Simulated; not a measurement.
```yaml
crystal:
  periodic: [false, false, false]
  atoms:
    - {symbol: Ti, position_ang: [-0.443127, 0.382737, -0.926927]}
    - {symbol: O, position_ang: [-0.384105, -0.238905, 0.765330]}
    - {symbol: C, position_ang: [0.555495, -0.744084, 1.714346]}
    - {symbol: C, position_ang: [1.784438, 0.180063, 1.733925]}
    - {symbol: C, position_ang: [-0.146008, -0.759419, 3.079964]}
    - {symbol: C, position_ang: [0.953158, -2.164335, 1.282087]}
    - {symbol: H, position_ang: [2.545057, -0.176830, 2.457622]}
    - {symbol: H, position_ang: [2.246953, 0.217887, 0.726668]}
    - {symbol: H, position_ang: [1.487945, 1.209264, 2.021843]}
    - {symbol: H, position_ang: [-0.458816, 0.265904, 3.361505]}
    - {symbol: H, position_ang: [0.526640, -1.151059, 3.869676]}
    - {symbol: H, position_ang: [-1.051278, -1.396959, 3.038544]}
    - {symbol: H, position_ang: [1.424444, -2.135246, 0.278928]}
    - {symbol: H, position_ang: [0.057066, -2.814165, 1.227928]}
    - {symbol: H, position_ang: [1.672418, -2.615707, 1.995126]}
    - {symbol: O, position_ang: [1.103246, -0.027408, -1.770629]}
    - {symbol: C, position_ang: [1.626679, -0.807034, -2.805049]}
    - {symbol: H, position_ang: [0.828364, -1.362095, -3.351557]}
    - {symbol: H, position_ang: [2.351305, -1.555501, -2.408360]}
    - {symbol: H, position_ang: [2.170601, -0.172767, -3.542640]}
    - {symbol: O, position_ang: [-0.662123, 2.171139, -0.869013]}
    - {symbol: C, position_ang: [-0.853227, 3.226296, 0.025134]}
    - {symbol: H, position_ang: [-0.980253, 2.863810, 1.072573]}
    - {symbol: H, position_ang: [-1.760710, 3.813483, -0.245352]}
    - {symbol: H, position_ang: [0.014561, 3.925647, 0.006717]}
    - {symbol: O, position_ang: [-1.826946, -0.359005, -1.814165]}
    - {symbol: C, position_ang: [-2.951572, -0.013849, -2.567589]}
    - {symbol: H, position_ang: [-3.879736, -0.418632, -2.101985]}
    - {symbol: H, position_ang: [-2.883408, -0.435210, -3.596948]}
    - {symbol: H, position_ang: [-3.067080, 1.091959, -2.657731]}
basis:
  gaussian: {orbitals: def2-TZVP}
magnetization: {spin_polarized: true, initial_magnetization: 2}
hamiltonian: {xc: pbe0, dispersion: d4}
scf: {omitted_lower_state_checks: [starts]}
output: {orbitals: {seedname: orbitals}}
```

```sh
$ dft run in.yaml --threads 4 --pin off --events-out ev --progress --plain --max-ram 6963MiB
```

(1) Does this run fit into the memory that it is given?

Results:

(1) No. It has 494 basis functions, and the program plans for 8 GiB where 7 GiB are given.

Cost: the PBE0-D4/def2-TZVP single point behind this (30 atoms in its input) lasted 9.5 s of wall time on 4 threads of Arm Neoverse V2. The host was shared with other jobs. The program was a development build.
